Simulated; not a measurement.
Reactions of `CCO[SiH2]OC`.

Program: an electronic-structure code. Geometries: PBE0-D4/def2-TZVP. ΔE: electronic, gas phase. CBS: MP2 limit from def2 TZ/QZ plus the TZ coupled-cluster correction, frozen cores. This one scheme is used for every species. Functionals use def2-TZVPP. Open shells (•) are unrestricted, without spin–orbit coupling. def2 core potentials past Kr. For Ge, Sn outer-core shells are correlated without core-valence functions, which leaves a few kJ/mol of doubt a bond. Scalar relativity is left out up to krypton. Each species was taken in one conformer, which may not be the lowest.

```tsv
reaction	CCSD(T)/CBS(def2) (eV)
`CCO[SiH2]OC` → `CO[SiH3]` + `CC=O`	?
`CCO[SiH2]OC` + `[SiH3]OB(S)Cl` → `CCO[SiH2]Cl` + `COB(S)O[SiH3]`	-0.45
`CCO[SiH2]OC` + `[NH2][Sn][NH2]` → `CCO[SiH2]N` + `C[O][Sn][NH2]`	0.13
`CCO[SiH2]OC` + `CO[SiH2]S` → `CO[SiH2]S[SiH2]OC` + `CCO`	0.42
`CCO[SiH2]OC` + `[SiH3]P` → `CCO[SiH2]P` + `CO[SiH3]`	0.27
`CCO[SiH2]OC` + SiH₄ → `CO[SiH2][SiH3]` + `CCO`	1.26
`CCO[SiH2]OC` + `[NH2][GeH3]` → `CO[SiH2][NH][GeH3]` + `CCO`	0.38
`CCO[SiH2]OC` + HCl → `CCO[SiH2]Cl` + CH₃OH	?
`CCO[SiH2]OC` → `CC[O]`• + `CO[SiH2]`•	5.45
`CCO[SiH2]OC` + PH₃ → `CCO[SiH2]P` + CH₃OH	?
```

Problem. Fill in the missing values. (Best estimate.)

Solution. Computed: `CCO[SiH2]OC` → `CO[SiH3]` + `CC=O`: +2.07 eV; `CCO[SiH2]OC` + HCl → `CCO[SiH2]Cl` + CH₃OH: +0.02 eV; `CCO[SiH2]OC` + PH₃ → `CCO[SiH2]P` + CH₃OH: +0.96 eV.

Largest T1 diagnostic: 0.018, for `CC[O]`•.

Wall-clock times of runs on species here: PBE0-D4/def2-TZVP vibrational analysis (18 runs), 1.5 s to 5.1 min each. They ran on 2 to 4 threads of various AMD EPYC and Arm Neoverse processors (where recorded), plus one NVIDIA H100 GPU for 2 of the runs. Some shared hosts and GPUs; development build.
